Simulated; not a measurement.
A set of 12 reactions (group exchange), with CCSD(T)/CBS values in kJ/mol:

```csv
reaction,ΔE
`[F][Zn][CH2][SeH]` + `CBC` → `CB(C)[SeH]` + `[CH3][Zn][F]`,-144.8
`C=C[CH2][InH2]` + `C#N` → `N#[C][InH2]` + `C=CC`,-57.6
`CBC([SiH3])Cl` + `N/C=C\F` → `C/C(F)=C/N` + `BC([SiH3])Cl`,32.3
`O[Si](F)(Cl)[TeH]` + `C=NC=O` → `C=N[Si](O)(F)Cl` + `O=C[TeH]`,8.2
`C=C[Si@@H](O)O[Si@@H](C)O` + `[SnH4]` → `C[SiH](O)[SnH3]` + `C=C[SiH](O)O`,115.5
`BC(F)CCl` + `C[O][GeH2][OH]` → `[BH2][GeH2][OH]` + `COC(F)CCl`,65.9
`CC[SiH](Cl)OC` + `NCCO` → `CO[SiH](O)Cl` + `CCCCN`,-150.9
`[SiH3][GeH2][SiH2][GeH2][GeH3]` + `[SiH3]B1C[SiH2]1` → `[SiH3]B1C[SiH]1[SiH3]` + `[GeH3][SiH2][GeH2][GeH3]`,13.8
`O[CH](F)[GeH2][F]` + `C1=CC1` → `[F][GeH2][C]1=CC1` + `OCF`,-50.9
`[NH2][GeH2][Cl]` + `N[SiH2]CCl` → `N[SiH2][CH2][GeH2][NH2]` + Cl₂,183.3
`C=N[SiH2]Br` + CH₃OH → `OC[SiH2]Br` + `C=N`,48.5
`N[SiH2][SiH2][SeH]` + `OP[SiH3]` → `OP[SiH2][SeH]` + `N[SiH2][SiH3]`,2.4
```

Calculated with an electronic-structure code (gas phase, PBE0-D4/def2-TZVP geometries, no zero-point term in ΔE). CCSD(T)/CBS adds triple-zeta CCSD(T) − MP2 to the extrapolated MP2 energy (def2 sets, frozen cores). This one scheme is used for every species. Double bonds are as drawn, so ΔE can hold a change between cis and trans. DFT in def2-TZVPP. Elements past krypton have def2 core potentials. For Br, Ge, In, Se, Sn, Te outer-core shells are correlated without core-valence functions, which leaves a few kJ/mol of doubt a bond. Scalar relativity is left out up to krypton. Each species was taken in one conformer, which may not be the lowest.

(1) Give the mean, mean absolute and largest difference (level minus CCSD(T)/CBS, kJ/mol) for: PBE-D4, B2PLYP, PBE, r2SCAN, PBE0, MP2/def2-TZVPP, SCS-MP2/def2-TZVPP, CCSD/def2-TZVPP, CCSD(T)/def2-TZVPP, HF/def2-QZVPP, MP2/def2-QZVPP, SCS-MP2/def2-QZVPP, MP2/CBS(def2), CCSD/CBS(def2). (Estimate.)

The largest T1 diagnostic in the set is 0.016, for `C=NC=O` (customary mark 0.02).

CCSD(T)/CBS is a level of theory with its own doubt, and the functionals carry their triple-zeta basis error, so these figures describe this set and don't rank the functionals.

## Answers

(1) The calculation gave: 
| level | mean | mean absolute | largest |
| --- | --- | --- | --- |
| PBE-D4 | -1.5 | 6.3 | -16.6 |
| B2PLYP | 0.4 | 4.4 | -12.7 |
| PBE | -2.1 | 6.1 | -20.8 |
| r2SCAN | 0.1 | 3.2 | 10.2 |
| PBE0 | -0.8 | 5.4 | -11.0 |
| MP2/def2-TZVPP | 1.3 | 4.3 | 11.5 |
| SCS-MP2/def2-TZVPP | 0.9 | 5.4 | -10.8 |
| CCSD/def2-TZVPP | -0.2 | 3.7 | -15.5 |
| CCSD(T)/def2-TZVPP | -0.6 | 2.6 | -8.9 |
| HF/def2-QZVPP | 2.9 | 15.0 | -48.8 |
| MP2/def2-QZVPP | 1.7 | 4.4 | 9.5 |
| SCS-MP2/def2-QZVPP | 1.3 | 4.6 | 9.5 |
| MP2/CBS(def2) | 1.9 | 4.7 | 9.7 |
| CCSD/CBS(def2) | 0.4 | 1.7 | -6.6 |

Wall times of runs on species here (2 to 18 atoms): PBE-D4/def2-TZVPP single point (48 runs), 0.35 to 16 s each on 2 to 4 threads, plus one NVIDIA H100 GPU for 5 of the runs; MP2/def2-QZVPP single point (38 runs), 3.5 to 49 s each on 2 to 4 threads, plus one NVIDIA H100 GPU for 6 of the runs; PBE0-D4/def2-TZVP relaxation (48 runs), 1.3 s to 2.3 min each on 2 to 4 threads, plus one NVIDIA H100 GPU for 6 of the runs; PBE0-D4/def2-TZVP vibrational analysis (34 runs), 3.6 s to 5.2 min each on 2 to 4 threads, plus one NVIDIA H100 GPU for one of the runs. They ran on various AMD EPYC, Arm Neoverse and Intel Xeon processors (where recorded). Some hosts and some GPUs were shared, and the program was a development build.
